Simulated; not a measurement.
def2 core potentials replace the inner electrons of Sn.

Species: Ge13Sn1H20 nanodot, form with Sn on one chosen set of sites (charge 0, multiplicity 1).

The numbers are results of an electronic-structure code with PBE-D3(BJ)/def2-SVP, not measurements. No frequencies were computed at this level.

Input:
```yaml
crystal:
  periodic: [false, false, false]
  atoms:
    - { symbol: Sn, position_ang: [-2.1225, 0.7075, 0.7075] }
    - { symbol: Ge, position_ang: [-0.7075, -0.7075, 2.1225] }
    - { symbol: Ge, position_ang: [-0.7075, 2.1225, -0.7075] }
    - { symbol: Ge, position_ang: [0.7075, -2.1225, 0.7075] }
    - { symbol: Ge, position_ang: [0.7075, 0.7075, -2.1225] }
    - { symbol: Ge, position_ang: [2.1225, -0.7075, -0.7075] }
    - { symbol: Ge, position_ang: [-3.5375, -0.7075, -0.7075] }
    - { symbol: Ge, position_ang: [-2.1225, -2.1225, -2.1225] }
    - { symbol: Ge, position_ang: [-0.7075, -3.5375, -0.7075] }
    - { symbol: Ge, position_ang: [-0.7075, -0.7075, -3.5375] }
    - { symbol: Ge, position_ang: [0.7075, 0.7075, 3.5375] }
    - { symbol: Ge, position_ang: [0.7075, 3.5375, 0.7075] }
    - { symbol: Ge, position_ang: [2.1225, 2.1225, 2.1225] }
    - { symbol: Ge, position_ang: [3.5375, 0.7075, 0.7075] }
    - { symbol: H, position_ang: [-3.0174, 1.6024, 1.6024] }
    - { symbol: H, position_ang: [-1.6024, -1.6024, 3.0174] }
    - { symbol: H, position_ang: [-1.6024, 3.0174, -1.6024] }
    - { symbol: H, position_ang: [1.6024, -3.0174, 1.6024] }
    - { symbol: H, position_ang: [1.6024, 1.6024, -3.0174] }
    - { symbol: H, position_ang: [3.0174, -1.6024, -1.6024] }
    - { symbol: H, position_ang: [-4.4324, 0.1874, -1.6024] }
    - { symbol: H, position_ang: [-4.4324, -1.6024, 0.1874] }
    - { symbol: H, position_ang: [-3.0174, -3.0174, -3.0174] }
    - { symbol: H, position_ang: [0.1874, -4.4324, -1.6024] }
    - { symbol: H, position_ang: [-1.6024, -4.4324, 0.1874] }
    - { symbol: H, position_ang: [0.1874, -1.6024, -4.4324] }
    - { symbol: H, position_ang: [-1.6024, 0.1874, -4.4324] }
    - { symbol: H, position_ang: [-0.1874, 1.6024, 4.4324] }
    - { symbol: H, position_ang: [1.6024, -0.1874, 4.4324] }
    - { symbol: H, position_ang: [-0.1874, 4.4324, 1.6024] }
    - { symbol: H, position_ang: [1.6024, 4.4324, -0.1874] }
    - { symbol: H, position_ang: [3.0174, 3.0174, 3.0174] }
    - { symbol: H, position_ang: [4.4324, -0.1874, 1.6024] }
    - { symbol: H, position_ang: [4.4324, 1.6024, -0.1874] }
basis:
  gaussian: { orbitals: def2-svp }
hamiltonian:
  xc: pbe
  dispersion: d3bj
relax:
  max_steps: 150
  f_tol: 0.02
scf:
  lower_state_search: "off"
```

Output:

```
Functional definition: PBE
these checks for a lower state are left out or cut short: stability, starts, cluster_reference, orbital_swaps, neighbouring_geometries, increment
6014 factors; their error is unknown
mean field evaluation 1: about -740691.6619 eV, gradient 6.9e1 eV
mean field evaluation 2: about -740691.2458 eV, gradient 7.7e1 eV
mean field evaluation 4: about -740697.2791 eV, gradient 6.2e0 eV
mean field evaluation 8: about -740697.3741 eV, gradient 2.8e-1 eV
mean field evaluation 16: about -740696.9560 eV, gradient 2.8e-4 eV
mean field -740696.95597435 eV, -27220.1110696283 hartree, gradient 4.8e-6 eV, S^2 0.000000; 0 other end points of the search recorded, 0 dependent functions left out
reference -740696.95605578 eV, -27220.1110726209 hartree; 229, 229 occupied and 313, 313 virtual orbitals, 6014 factors
relax step   1: F+E_penalty+E_count = -740698.92570953 eV  Δ(F+E_penalty+E_count) = +0.000e0 eV  max|allowed force component| = 1.952e0 eV/Å  Δτ_max = 0.0000 Å  (20 SCF iters, accepted)
these checks for a lower state are left out or cut short: stability, starts, cluster_reference, orbital_swaps, neighbouring_geometries, increment
6014 factors; their error is unknown
mean field -740697.62667098 eV, -27220.1357172750 hartree, gradient 1.5e-6 eV, S^2 0.000000; 0 other end points of the search recorded, 0 dependent functions left out
reference -740697.62675257 eV, -27220.1357202733 hartree; 229, 229 occupied and 313, 313 virtual orbitals, 6014 factors
relax step   2: F+E_penalty+E_count = -740699.56892564 eV  Δ(F+E_penalty+E_count) = -6.432e-1 eV  max|allowed force component| = 3.536e-1 eV/Å  Δτ_max = 0.1937 Å  (21 SCF iters, accepted)
these checks for a lower state are left out or cut short: stability, starts, cluster_reference, orbital_swaps, neighbouring_geometries, increment
6014 factors; their error is unknown
mean field evaluation 32: about -740698.1550 eV, gradient 1.1e1 eV
mean field -740697.77421048 eV, -27220.1411392514 hartree, gradient 1.3e-6 eV, S^2 0.000000; 0 other end points of the search recorded, 0 dependent functions left out
reference -740697.77429331 eV, -27220.1411422956 hartree; 229, 229 occupied and 313, 313 virtual orbitals, 6014 factors
relax step   3: F+E_penalty+E_count = -740699.68612128 eV  Δ(F+E_penalty+E_count) = -1.172e-1 eV  max|allowed force component| = 1.396e-1 eV/Å  Δτ_max = 0.1933 Å  (20 SCF iters, accepted)
these checks for a lower state are left out or cut short: stability, starts, cluster_reference, orbital_swaps, neighbouring_geometries, increment
6014 factors; their error is unknown
mean field -740697.78810960 eV, -27220.1416500348 hartree, gradient 9.2e-7 eV, S^2 0.000000; 0 other end points of the search recorded, 0 dependent functions left out
reference -740697.78819231 eV, -27220.1416530743 hartree; 229, 229 occupied and 313, 313 virtual orbitals, 6014 factors
relax step   4: F+E_penalty+E_count = -740699.69982643 eV  Δ(F+E_penalty+E_count) = -1.371e-2 eV  max|allowed force component| = 8.859e-2 eV/Å  Δτ_max = 0.0476 Å  (22 SCF iters, accepted)
these checks for a lower state are left out or cut short: stability, starts, cluster_reference, orbital_swaps, neighbouring_geometries, increment
6014 factors; their error is unknown
mean field -740697.79019790 eV, -27220.1417267784 hartree, gradient 8.2e-7 eV, S^2 0.000000; 0 other end points of the search recorded, 0 dependent functions left out
reference -740697.79028058 eV, -27220.1417298169 hartree; 229, 229 occupied and 313, 313 virtual orbitals, 6014 factors
relax step   5: F+E_penalty+E_count = -740699.70368361 eV  Δ(F+E_penalty+E_count) = -3.857e-3 eV  max|allowed force component| = 2.574e-2 eV/Å  Δτ_max = 0.0319 Å  (22 SCF iters, accepted)
these checks for a lower state are left out or cut short: stability, starts, cluster_reference, orbital_swaps, neighbouring_geometries, increment
6014 factors; their error is unknown
mean field -740697.79165054 eV, -27220.1417801617 hartree, gradient 7.0e-7 eV, S^2 0.000000; 0 other end points of the search recorded, 0 dependent functions left out
reference -740697.79173327 eV, -27220.1417832022 hartree; 229, 229 occupied and 313, 313 virtual orbitals, 6014 factors
relax step   6: F+E_penalty+E_count = -740699.70450784 eV  Δ(F+E_penalty+E_count) = -8.242e-4 eV  max|allowed force component| = 1.298e-2 eV/Å  Δτ_max = 0.0246 Å  (22 SCF iters, accepted)
these checks for a lower state are left out or cut short: stability, starts, cluster_reference, orbital_swaps, neighbouring_geometries, increment
6014 factors; their error is unknown
mean field evaluation 64: about -740698.2389 eV, gradient 1.5e0 eV
mean field -740697.79198580 eV, -27220.1417924824 hartree, gradient 7.1e-7 eV, S^2 0.000000; 0 other end points of the search recorded, 0 dependent functions left out
reference -740697.79206859 eV, -27220.1417955249 hartree; 229, 229 occupied and 313, 313 virtual orbitals, 6014 factors
relax step   7: F+E_penalty+E_count = -740699.70490990 eV  Δ(F+E_penalty+E_count) = -4.021e-4 eV  max|allowed force component| = 6.051e-3 eV/Å  Δτ_max = 0.0229 Å  (22 SCF iters, accepted)
Total energy: -740699.70499269 eV, -27220.2120941891 hartree
Atom 0 at    -2.274354     0.742558     0.742558 Å, force    -0.001430     0.000852     0.000852 eV/Å
Atom 1 at    -0.664907    -0.730552     2.222938 Å, force    -0.002477     0.006051    -0.001457 eV/Å
Atom 2 at    -0.664907     2.222938    -0.730552 Å, force    -0.002477    -0.001457     0.006051 eV/Å
Atom 3 at     0.695394    -2.118804     0.725541 Å, force     0.001683     0.001840    -0.002837 eV/Å
Atom 4 at     0.695394     0.725541    -2.118804 Å, force     0.001683    -0.002837     0.001840 eV/Å
Atom 5 at     2.100041    -0.690984    -0.690984 Å, force    -0.001119     0.001021     0.001021 eV/Å
Atom 6 at    -3.686161    -0.830023    -0.830023 Å, force     0.003261     0.002020     0.002020 eV/Å
Atom 7 at    -2.126980    -2.165059    -2.165059 Å, force    -0.001363    -0.001171    -0.001171 eV/Å
Atom 8 at    -0.726567    -3.529217    -0.688000 Å, force     0.001018    -0.002555    -0.000314 eV/Å
Atom 9 at    -0.726567    -0.688000    -3.529217 Å, force     0.001018    -0.000314    -0.002555 eV/Å
Atom 10 at     0.776276     0.719496     3.575338 Å, force     0.000982    -0.001194     0.000430 eV/Å
Atom 11 at     0.776276     3.575338     0.719496 Å, force     0.000982     0.000430    -0.001194 eV/Å
Atom 12 at     2.163602     2.127942     2.127942 Å, force    -0.000243    -0.001968    -0.001968 eV/Å
Atom 13 at     3.553837     0.702889     0.702889 Å, force     0.001539     0.000148     0.000148 eV/Å
Atom 14 at    -3.283778     1.743885     1.743885 Å, force     0.002617    -0.003403    -0.003403 eV/Å
Atom 15 at    -1.492032    -1.667797     3.159328 Å, force    -0.004265    -0.002087     0.001248 eV/Å
Atom 16 at    -1.492032     3.159328    -1.667797 Å, force    -0.004265     0.001248    -0.002087 eV/Å
Atom 17 at     1.628706    -3.028757     1.586994 Å, force     0.000724    -0.000162    -0.000549 eV/Å
Atom 18 at     1.628706     1.586994    -3.028757 Å, force     0.000724    -0.000549    -0.000162 eV/Å
Atom 19 at     2.965098    -1.610785    -1.610785 Å, force    -0.002265     0.001253     0.001253 eV/Å
Atom 20 at    -4.601769     0.013561    -1.766077 Å, force     0.001034     0.000368     0.000702 eV/Å
Atom 21 at    -4.601769    -1.766077     0.013561 Å, force     0.001034     0.000702     0.000368 eV/Å
Atom 22 at    -2.931507    -3.111636    -3.111636 Å, force     0.000528    -0.001054    -0.001054 eV/Å
Atom 23 at     0.173993    -4.460548    -1.552978 Å, force     0.000354    -0.000412     0.001866 eV/Å
Atom 24 at    -1.631162    -4.433423     0.201090 Å, force    -0.001232     0.000914    -0.000368 eV/Å
Atom 25 at     0.173993    -1.552978    -4.460548 Å, force     0.000354     0.001866    -0.000412 eV/Å
Atom 26 at    -1.631162     0.201090    -4.433423 Å, force    -0.001232    -0.000368     0.000914 eV/Å
Atom 27 at    -0.103483     1.616456     4.496114 Å, force     0.000443    -0.000485     0.000659 eV/Å
Atom 28 at     1.695679    -0.145275     4.488407 Å, force     0.002243     0.001514     0.000274 eV/Å
Atom 29 at    -0.103483     4.496114     1.616456 Å, force     0.000443     0.000659    -0.000485 eV/Å
Atom 30 at     1.695679     4.488407    -0.145275 Å, force     0.002243     0.000274     0.001514 eV/Å
Atom 31 at     3.081613     3.021091     3.021091 Å, force    -0.002282    -0.000374    -0.000374 eV/Å
Atom 32 at     4.469165    -0.197657     1.583946 Å, force    -0.000127    -0.000815     0.000048 eV/Å
Atom 33 at     4.469165     1.583946    -0.197657 Å, force    -0.000127     0.000048    -0.000815 eV/Å
Dipole moment:    -0.021674     0.000374     0.000374 e Å
Checks for a lower state left out: stability, starts, cluster_reference, orbital_swaps, neighbouring_geometries, increment
```

Cost: roughly 8 core-minutes.
